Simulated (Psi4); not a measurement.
HBe, charge +1, singlet, geometry from GFN2-xTB (such geometries of metal compounds can be far from the true shape) (a state made from the parent by changing its charge); PBE0/aug-cc-pVDZ (Psi4).

The Psi4 input:
```
memory 2 GB

molecule mol {
1 1
Be   -0.000000   -0.000000   -0.279547
H     0.000000    0.000000    1.118187
}

set {
  basis aug-cc-pvdz
  reference rks
}

energy('pbe0')
print_variables()
```

The log (banner, timings and long lists left out):

```
   => Loading Basis Set <=

    Name: AUG-CC-PVDZ
    Role: ORBITAL
    Keyword: BASIS

         ---------------------------------------------------------
                                   SCF
               by Justin Turney, Rob Parrish, Andy Simmonett
                          and Daniel G. A. Smith
                              RKS Reference
         ---------------------------------------------------------

  ==> Geometry <==

    Molecular point group: c2v
    Full point group: C_inf_v

    Geometry (in Angstrom), charge = 1, multiplicity = 1:

       Center              X                  Y                   Z               Mass
    ------------   -----------------  -----------------  -----------------  -----------------
         BE           0.000000000000     0.000000000000    -0.140585845833     9.012183065000
         H            0.000000000000     0.000000000000     1.257148154167     1.007825032230

  Running in c2v symmetry.

  Rotational constants: A = ************  B =      9.51920  C =      9.51920 [cm^-1]
  Rotational constants: A = ************  B = 285378.37892  C = 285378.37892 [MHz]
  Nuclear repulsion =    1.514386029587890

  Charge       = 1
  Multiplicity = 1
  Electrons    = 4
  Nalpha       = 2
  Nbeta        = 2

  ==> Algorithm <==

  SCF Algorithm Type is DF.
  DIIS enabled.
  MOM disabled.
  Fractional occupation disabled.
  Guess Type is SAD.
  Energy threshold   = 1.00e-06
  Density threshold  = 1.00e-06
  Integral threshold = 1.00e-12

  ==> Primary Basis <==

  Basis Set: AUG-CC-PVDZ
    Blend: AUG-CC-PVDZ
    Number of shells: 14
    Number of basis functions: 32
    Number of Cartesian functions: 34
    Spherical Harmonics?: true
    Max angular momentum: 2

  ==> DFT Potential <==

   => LibXC <=

    Version 7.1.2
    S. Lehtola, C. Steigemann, M. J. T. Oliveira, and M. A. L. Marques,  SoftwareX 7, 1–5 (2018) (10.1016/j.softx.2017.11.002)

   => Composite Functional: PBE0 <=

    PBE0 Hyb-GGA Exchange-Correlation Functional

    C. Adamo and V. Barone,  J. Chem. Phys. 110, 6158 (1999) (10.1063/1.478522)
    M. Ernzerhof and G. E. Scuseria,  J. Chem. Phys. 110, 5029 (1999) (10.1063/1.478401)

    Deriv               =              1
    GGA                 =           TRUE
    Meta                =          FALSE

    Exchange Hybrid     =           TRUE
    MP2 Hybrid          =          FALSE

   => Exchange Functionals <=

    0.7500   Perdew, Burke & Ernzerhof

   => Exact (HF) Exchange <=

    0.2500               HF

   => Correlation Functionals <=

    1.0000   Perdew, Burke & Ernzerhof

   => LibXC Density Thresholds  <==

    XC_HYB_GGA_XC_PBEH:  1.00E-15

   => Molecular Quadrature <=

    Radial Scheme          =       TREUTLER
    Pruning Scheme         =           NONE
    Nuclear Scheme         =       TREUTLER

    Blocking Scheme        =         OCTREE
    BS radius alpha        =              1
    Pruning alpha          =              1
    Radial Points          =             75
    Spherical Points       =            302
    Total Points           =          44592
    Total Blocks           =            407
    Max Points             =            256
    Max Functions          =             32
    Weights Tolerance      =       1.00E-15

   => Loading Basis Set <=

    Name: (AUG-CC-PVDZ AUX)
    Role: JKFIT
    Keyword: DF_BASIS_SCF

  ==> Integral Setup <==

  SCF_SUBTYPE=INCORE selected. In-core MEM_DF algorithm will be used.
  Using in-core AOs.

  ==> MemDFJK: Density-Fitted J/K Matrices <==

    J tasked:                   Yes
    K tasked:                   Yes
    wK tasked:                   No
    Algorithm:                 Core
    Schwarz Cutoff:           1E-12
    Mask sparsity (%):       0.0000
    Fitting Condition:        1E-10

   => Auxiliary Basis Set <=

  Basis Set: (AUG-CC-PVDZ AUX)
    Blend: AUG-CC-PVDZ-JKFIT + DEF2-UNIVERSAL-JKFIT
    Number of shells: 29
    Number of basis functions: 83
    Number of Cartesian functions: 95
    Spherical Harmonics?: true
    Max angular momentum: 3

  Minimum eigenvalue in the overlap matrix is 4.2865513820E-03.
  Reciprocal condition number of the overlap matrix is 9.5690248934E-04.
    Using symmetric orthogonalization.

  ==> Pre-Iterations <==

  SCF Guess: Superposition of Atomic Densities via on-the-fly atomic UHF (no occupation information).

   -------------------------
    Irrep   Nso     Nmo
   -------------------------
     A1        16      16
     A2         2       2
     B1         7       7
     B2         7       7
   -------------------------
    Total      32      32
   -------------------------

  ==> Iterations <==

                           Total Energy        Delta E     RMS |[F,P]|

   @DF-RKS iter SAD:   -14.88126246451844   -1.48813e+01   0.00000e+00
   @DF-RKS iter   1:   -14.88760449506820   -6.34203e-03   7.11548e-03 ADIIS/DIIS
   @DF-RKS iter   2:   -14.90606417608878   -1.84597e-02   3.13417e-03 ADIIS/DIIS
   @DF-RKS iter   3:   -14.91025195367953   -4.18778e-03   1.75496e-04 ADIIS/DIIS
   @DF-RKS iter   4:   -14.91027122175729   -1.92681e-05   3.41453e-05 DIIS
   @DF-RKS iter   5:   -14.91027156585798   -3.44101e-07   5.72512e-06 DIIS
   @DF-RKS iter   6:   -14.91027158062798   -1.47700e-08   3.77826e-07 DIIS
  Energy and wave function converged.

  ==> Post-Iterations <==

   Electrons on quadrature grid:
      Ntotal   =    3.9999940570 ; deviation = -5.943e-06

    Orbital Energies [Eh]
    ---------------------

    Doubly Occupied:

[...]
    Virtual:

[...]
    Final Occupation by Irrep:
             A1    A2    B1    B2
    DOCC [     2,    0,    0,    0 ]
    NA   [     2,    0,    0,    0 ]
    NB   [     2,    0,    0,    0 ]

  @DF-RKS Final Energy:   -14.91027158062798

   => Energetics <=

    Nuclear Repulsion Energy =              1.5143860295878899
    One-Electron Energy =                 -21.0244661206557595
    Two-Electron Energy =                   6.7833931822334161
    DFT Exchange-Correlation Energy =      -2.1835846717935312
    Empirical Dispersion Energy =           0.0000000000000000
    VV10 Nonlocal Energy =                  0.0000000000000000
    Total Energy =                        -14.9102715806279846

Computation Completed

Properties will be evaluated at   0.000000,   0.000000,   0.000000 [a0]

Properties computed using the SCF density matrix

 Multipole Moments:

 ------------------------------------------------------------------------------------
     Multipole            Electronic (a.u.)      Nuclear  (a.u.)        Total (a.u.)
 ------------------------------------------------------------------------------------

 L = 1.  Multiply by 2.5417464519 to convert [e a0] to [Debye]
 Dipole X            :          0.0000000            0.0000000            0.0000000
 Dipole Y            :          0.0000000            0.0000000            0.0000000
 Dipole Z            :         -2.4339015            1.3129907           -1.1209108
 Magnitude           :                                                    1.1209108

 ------------------------------------------------------------------------------------

  Variable Map:
  ----------------------------------------------------------------------------
[...]
  Array Variable Map:
  ----------------------------------------------------------------------------
[...]
[...]
```
